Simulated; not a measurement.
The first iterations of a band of C$_{2}$H$_{7}$NOSn (12 atoms, charge 0, multiplicity 1).

The calculation used RKS PBE0-D4/def2-SVP.

- movable images: 1
- climbing image: no
- spring: 5.0 eV/Å²
- optimiser: quadratic models (default)
- start path: through a guess of the saddle point
- force threshold: 0.05 eV/Å
- iteration limit: 60
- end points: relaxed

Image 0:

```xyz
12
Properties=species:S:1:pos:R:3
C -1.061 1.646 1.384
N -1.325 0.496 0.931
Sn 0.267 -0.709 0.360
C -0.030 -1.255 -1.688
O 1.915 0.394 0.607
H -1.887 2.318 1.694
H -0.041 2.070 1.510
H 0.455 -1.992 1.471
H -1.010 -1.742 -1.788
H -0.015 -0.355 -2.319
H 0.756 -1.947 -2.020
H 2.054 1.022 -0.110
```

Image 2:

```xyz
12
Properties=species:S:1:pos:R:3
C -1.568 1.839 0.570
N -0.771 1.052 1.243
Sn 0.395 -0.608 0.587
C -0.135 -0.910 -1.461
O 2.303 -0.096 0.801
H -0.685 1.272 2.238
H -1.569 1.493 -0.498
H 0.238 -1.916 1.679
H -0.860 -1.731 -1.545
H -0.581 0.009 -1.869
H 0.772 -1.163 -2.027
H 2.539 0.703 0.316
```

| iteration | highest image above the first end (eV) | largest band force component (eV/Å) |
| --- | --- | --- |
| 1 | 3.994 | 5.092 |
| 2 | 3.029 | 2.557 |
| 3 | 2.036 | 4.893 |
| 4 | 1.504 | 4.387 |

**Question.** Does the band converge within its limit, and where does its top end?

**Answer.** The run converged. It ended after 14 iterations with the highest image 1.465 eV above the first end. The highest image is an end point: on this band no image between the ends rises above it. So few images can step over the top or miss a turn of the path. The orbitals stay closed-shell, which can raise the energy where a bond breaks towards radicals; this wasn't checked here.

Run time: 47 s on 2 threads of AMD EPYC 7R13 Processor (Zen 3), with other jobs on the host, peak memory 0.31 GiB.
